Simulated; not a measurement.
Reactions of `CO[SiH](N)[SiH3]`.

Gas-phase electronic energies from the program, PBE0-D4/def2-TZVP geometries. CBS: MP2 limit from def2 TZ/QZ plus the TZ coupled-cluster correction, frozen cores. This one scheme is used for every species. DFT in def2-TZVPP. No spin–orbit coupling; open shells (•) take unrestricted orbitals. Each species was taken in one conformer, which may not be the lowest.

```
                                                            reaction  B2PLYP (kJ/mol)  PBE0-D4 (kJ/mol)  HF/CBS(def2) (kJ/mol)  MP2/CBS(def2) (kJ/mol)  CCSD(T)/CBS(def2) (kJ/mol)
                          `CO[SiH](N)[SiH3]` → `N[SiH3]` + `CO[SiH]`              182               213                    172                     206                         196
                 `CO[SiH](N)[SiH3]` + H₂S → `CO[SiH]([SiH3])S` + NH₃              -10               -17                     -3                     -17                         -13
                              `CO[SiH](N)[SiH3]` → `CO[SiH2][SiH2]N`               28                29                     24                      29                          29
                      `CO[SiH](N)[SiH3]` → `C[O]`• + `N[SiH][SiH3]`•              467               454                    356                     533                         494
`CO[SiH](N)[SiH3]` + `F[SiH2]Cl` → `CO[Si](N)([SiH3])Cl` + `F[SiH3]`              -13               -14                    -15                     -17                         -15
                 `CO[SiH](N)[SiH3]` + H–F → `CO[SiH](F)[SiH3]` + NH₃              -94               -81                   -108                     -83                         -86
                    `CO[SiH](N)[SiH3]` + H₂ → `CO[SiH2][SiH3]` + NH₃               39                41                     24                      51                          44
                             `CO[SiH](N)[SiH3]` → `C[SiH2][SiH](N)O`              -91               -92                    -82                    -102                         -95
                 `CO[SiH](N)[SiH3]` + CH₄ → `CO[SiH](C)[SiH3]` + NH₃               68                63                     71                      67                          65
                `CO[SiH](N)[SiH3]` + HCl → `CO[SiH]([SiH3])Cl` + NH₃              -51               -51                    -54                     -54                         -50
```

Largest T1 diagnostic: 0.019, for `C[O]`•.

Wall-clock times of runs on species here (2 to 15 atoms): PBE0-D4/def2-TZVPP single point (21 runs), 0.05 to 14 s each on 2 to 4 threads, plus one NVIDIA H100 GPU for 3 of the runs; CCSD(T)/def2-TZVPP single point (21 runs), 0.1 s to 9.9 min each on 2 to 4 threads, plus one NVIDIA H100 GPU for 3 of the runs; PBE0-D4/def2-TZVP vibrational analysis (16 runs), 0.15 s to 10 min each on 2 to 4 threads; PBE0-D4/def2-TZVP relaxation (21 runs), 0.15 s to 4.1 min each on 2 to 4 threads, plus one NVIDIA H100 GPU for 3 of the runs. They ran on various AMD EPYC, Arm Neoverse and Intel Xeon processors (where recorded). Some hosts and some GPUs were shared, and the program was a development build.
